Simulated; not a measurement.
The numbers below are computed, except where a source is named.
Charge is removed step by step from the 1s down level of the lawrencium ion Lr101+, starting from 1s(up 1, down 1). Code: a radial shooting solver on a logarithmic mesh with Libxc functionals. Model: non-relativistic Kohn-Sham, PBE, spin-polarised, spherical densities, point nucleus; relativity is left out, which matters for an element this heavy.

[
 {"removed (e)": "0", "E - E(0) (eV)": "0.000", "eigenvalue (eV)": "-141940"},
 {"removed (e)": "0.125", "E - E(0) (eV)": "17753.6", "eigenvalue (eV)": "-142117"},
 {"removed (e)": "0.25", "E - E(0) (eV)": "35529", "eigenvalue (eV)": "-142290"},
 {"removed (e)": "0.375", "E - E(0) (eV)": "53326", "eigenvalue (eV)": "-142458"},
 {"removed (e)": "0.5", "E - E(0) (eV)": "71143", "eigenvalue (eV)": "-142618"},
 {"removed (e)": "0.625", "E - E(0) (eV)": "88980", "eigenvalue (eV)": "-142769"},
 {"removed (e)": "0.75", "E - E(0) (eV)": "106835", "eigenvalue (eV)": "-142902"},
 {"removed (e)": "0.875", "E - E(0) (eV)": "124704", "eigenvalue (eV)": "-143000"}
]

The mean slope of the eigenvalue, de/dn, is 1210 eV per electron.

Cost: 8 timed runs behind this took 0.05 s of wall time each, on one thread (processor not recorded).
